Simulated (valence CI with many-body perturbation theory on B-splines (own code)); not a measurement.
## Rn LXXXI: electric-dipole lines

Computed by relativistic CI+MBPT: four valence electrons over a frozen Dirac-Fock core [He], radial functions for each j: 11 s, 11 p, 10 d, 8 f, 5 g, 2 h, with the one-electron correlation potential Σ1, the two-electron term Σ2, the three-electron term Σ3, Breit, model QED; selected CI, second order for the rest, scaled by the run's own slope (own B-spline code, finite nucleus).

No measured spectrum was set against this ion. As an estimate, large intervals hold to a few tenths of a per cent, small ones and those within an open d or f shell to about a per cent. Among the levels kept, up to 1100 cm⁻¹ of a level comes from second order outside the variational space, and about a tenth of that is noise between levels of different J, which matters for small intervals.

Lines 101 to 150 of 590 in falling wavelength, among levels below 1595.7 Ry, chosen from the strongest by gf and those to the six lowest levels. Wavelengths and rates use the calculated energies. Electric multipoles are in the length gauge, E1 and E2 with the static RPA response of the core. Weak lines are less certain than strong ones. Lines between different terms over intervals too small for the method are left out, as are lines whose strength nearly cancels.

Levels are named by their leading jj configuration (3d3/2^4 stands for four electrons in 3d with j = 3/2), which in mixed levels can hold well under half, so a name can repeat and another be missing. Letters in brackets count levels of one name in rising energy.

| λ vac (Å) | Upper | Lower | A (s⁻¹) | S (a.u.) |
| --- | --- | --- | --- | --- |
| 12.96 | (2s 2p1/2 2p3/2 3d3/2) J=4 | (2s 2p1/2 2p3/2 3p1/2) J=3 | 4.23e+12 | 4.08e-02 |
| 12.95 | (2p1/2^2 2p3/2 3d3/2) J=1 | (2p1/2^2 2p3/2 3p1/2) J=1 | 3.58e+12 | 1.15e-02 |
| 12.93 | (2s 2p1/2 2p3/2 3d3/2) J=1 [a] | (2s 2p1/2 2p3/2 3p1/2) J=1 [a] | 3.63e+12 | 1.16e-02 |
| 12.92 | (2s 2p1/2 2p3/2 3p3/2) J=2 [c] | (2s 2p1/2 2p3/2 3s) J=2 [c] | 7.36e+11 | 3.92e-03 |
| 12.92 | (2s^2 2p3/2 3p3/2) J=1 | (2s^2 2p3/2 3s) J=1 | 5.26e+12 | 1.68e-02 |
| 12.90 | (2s 2p1/2 2p3/2 3d3/2) J=1 [c] | (2s 2p1/2 2p3/2 3p1/2) J=1 [b] | 1.06e+12 | 3.36e-03 |
| 12.90 | (2s 2p1/2 2p3/2 3d3/2) J=1 [c] | (2s 2p1/2 2p3/2 3p1/2) J=0 | 2.87e+12 | 9.11e-03 |
| 12.90 | (2s 2p1/2 2p3/2 3p3/2) J=2 [c] | (2s 2p1/2 2p3/2 3s) J=1 [c] | 5.47e+12 | 2.89e-02 |
| 12.89 | (2s^2 2p3/2 3d5/2) J=2 | (2s 2p1/2 2p3/2 3s) J=2 [b] | 2.15e+12 | 1.13e-02 |
| 12.89 | (2s 2p1/2 2p3/2 3p3/2) J=4 | (2s 2p1/2 2p3/2 3s) J=3 | 3.97e+12 | 3.78e-02 |
| 12.89 | (2s 2p1/2 2p3/2 3p3/2) J=3 [c] | (2s 2p1/2 2p3/2 3s) J=2 [c] | 5.53e+12 | 4.08e-02 |
| 12.87 | (2s 2p1/2 2p3/2 3d3/2) J=0 [a] | (2s 2p1/2 2p3/2 3p1/2) J=1 [a] | 4.48e+12 | 4.72e-03 |
| 12.87 | (2s^2 2p3/2 3d3/2) J=0 | (2s^2 2p3/2 3p1/2) J=1 | 4.34e+12 | 4.56e-03 |
| 12.86 | (2p1/2^2 2p3/2 3d3/2) J=0 | (2p1/2^2 2p3/2 3p1/2) J=1 | 4.44e+12 | 4.65e-03 |
| 12.85 | (2p1/2^2 2p3/2 3p3/2) J=3 | (2p1/2^2 2p3/2 3s) J=2 | 5.97e+12 | 4.37e-02 |
| 12.84 | (2p1/2^2 2p3/2 3p3/2) J=1 | (2p1/2^2 2p3/2 3s) J=2 | 1.05e+12 | 3.30e-03 |
| 12.83 | (2s 2p1/2 2p3/2 3d3/2) J=3 [b] | (2s 2p1/2 2p3/2 3p1/2) J=3 | 2.13e+12 | 1.55e-02 |
| 12.81 | (2s 2p1/2 2p3/2 3p3/2) J=3 [b] | (2s 2p1/2 2p3/2 3s) J=2 [b] | 1.80e+12 | 1.30e-02 |
| 12.81 | (2s 2p1/2 2p3/2 3p3/2) J=2 [a] | (2s 2p1/2 2p3/2 3s) J=1 [a] | 2.78e+12 | 1.44e-02 |
| 12.78 | (2s^2 2p3/2 3p3/2) J=3 | (2s^2 2p3/2 3s) J=2 | 6.63e+12 | 4.79e-02 |
| 12.77 | (2s^2 2p3/2 3p3/2) J=1 | (2s^2 2p3/2 3s) J=2 | 1.14e+12 | 3.53e-03 |
| 12.75 | (2s 2p1/2 2p3/2 3p3/2) J=3 [a] | (2s 2p1/2 2p3/2 3s) J=2 [a] | 6.57e+12 | 4.71e-02 |
| 12.71 | (2s 2p1/2 2p3/2 3d3/2) J=2 [b] | (2s 2p1/2 2p3/2 3p1/2) J=3 | 1.11e+12 | 5.64e-03 |
| 12.70 | (2s 2p1/2 2p3/2 3p3/2) J=1 [b] | (2s 2p1/2 2p3/2 3s) J=2 [b] | 5.28e+12 | 1.60e-02 |
| 12.65 | (2s 2p1/2 2p3/2 3d3/2) J=2 [d] | (2s 2p1/2 2p3/2 3p1/2) J=2 [c] | 1.16e+12 | 5.81e-03 |
| 12.63 | (2s^2 2p3/2 3d5/2) J=3 | (2s 2p1/2 2p3/2 3s) J=2 [b] | 7.48e+11 | 5.21e-03 |
| 12.63 | (2s 2p1/2 2p3/2 3d3/2) J=1 [d] | (2s 2p1/2 2p3/2 3p1/2) J=1 [b] | 1.21e+12 | 3.60e-03 |
| 12.62 | (2s^2 2p1/2 3d3/2) J=1 | (2s^2 2p1/2 3p1/2) J=1 | 1.66e+12 | 4.93e-03 |
| 12.61 | (2s 2p1/2 2p3/2 3p3/2) J=2 [d] | (2s 2p1/2 2p3/2 3s) J=2 [c] | 2.69e+12 | 1.33e-02 |
| 12.59 | (2s^2 2p1/2 3p3/2) J=2 | (2s^2 2p1/2 3s) J=1 | 6.90e+12 | 3.39e-02 |
| 12.58 | (2s 2p1/2 2p3/2 3p3/2) J=1 [a] | (2s 2p1/2 2p3/2 3s) J=2 [a] | 1.23e+12 | 3.63e-03 |
| 12.57 | (2s^2 2p1/2 3p3/2) J=1 | (2s^2 2p1/2 3s) J=1 | 2.41e+12 | 7.08e-03 |
| 12.57 | (2s^2 2p3/2 3d5/2) J=4 | (2s 2p1/2 2p3/2 3s) J=3 | 2.57e+12 | 2.27e-02 |
| 12.56 | (2s 2p1/2 2p3/2 3p3/2) J=1 [c] | (2s 2p1/2 2p3/2 3s) J=1 [c] | 2.96e+12 | 8.67e-03 |
| 12.56 | (2s 2p1/2 2p3/2 3p3/2) J=0 [a] | (2s 2p1/2 2p3/2 3s) J=1 [a] | 6.07e+12 | 5.93e-03 |
| 12.55 | (2s 2p1/2 2p3/2 3p3/2) J=2 [b] | (2s 2p1/2 2p3/2 3s) J=3 | 7.45e+11 | 3.63e-03 |
| 12.53 | (2p1/2^2 2p3/2 3p3/2) J=2 | (2p1/2^2 2p3/2 3s) J=1 | 3.42e+12 | 1.66e-02 |
| 12.52 | (2s^2 2p1/2 3p3/2) J=1 | (2s^2 2p1/2 3s) J=0 | 4.76e+12 | 1.38e-02 |
| 12.51 | (2s 2p1/2 2p3/2 3p3/2) J=0 [b] | (2s 2p1/2 2p3/2 3s) J=1 [b] | 5.33e+12 | 5.15e-03 |
| 12.48 | (2s 2p1/2^2 3p3/2) J=2 | (2s 2p1/2^2 3s) J=1 | 6.55e+12 | 3.14e-02 |
| 12.46 | (2s 2p1/2 2p3/2 3p3/2) J=2 [d] | (2s 2p1/2 2p3/2 3s) J=1 [b] | 4.13e+12 | 1.97e-02 |
| 12.45 | (2s^2 2p3/2 3d5/2) J=2 | (2s 2p1/2 2p3/2 3s) J=3 | 7.89e+11 | 3.76e-03 |
| 12.43 | (2s^2 2p3/2 3p3/2) J=2 | (2s^2 2p3/2 3s) J=1 | 3.73e+12 | 1.77e-02 |
| 12.43 | (2s 2p1/2 2p3/2 3p3/2) J=1 [c] | (2s 2p1/2 2p3/2 3s) J=0 | 3.34e+12 | 9.50e-03 |
| 12.42 | (2s 2p1/2^2 3p3/2) J=1 | (2s 2p1/2^2 3s) J=1 | 2.49e+12 | 7.05e-03 |
| 12.38 | (2s 2p1/2 2p3/2 3p3/2) J=3 [b] | (2s 2p1/2 2p3/2 3s) J=3 | 2.63e+12 | 1.73e-02 |
| 12.38 | (2p1/2^2 2p3/2 3p3/2) J=2 | (2p1/2^2 2p3/2 3s) J=2 | 3.41e+12 | 1.60e-02 |
| 12.36 | (2s 2p1/2 2p3/2 3p3/2) J=2 [a] | (2s 2p1/2 2p3/2 3s) J=2 [a] | 2.84e+12 | 1.32e-02 |
| 12.33 | (2s 2p1/2 2p3/2 3p3/2) J=1 [d] | (2s 2p1/2 2p3/2 3s) J=1 [b] | 4.48e+12 | 1.24e-02 |
| 12.33 | (2s 2p1/2 2p3/2 3p3/2) J=1 [d] | (2s 2p1/2 2p3/2 3s) J=0 | 1.10e+12 | 3.04e-03 |

Time and hardware: the calculation behind this took 1.8 min (wall time) on one thread of Arm Neoverse V1. The host was shared with other jobs.
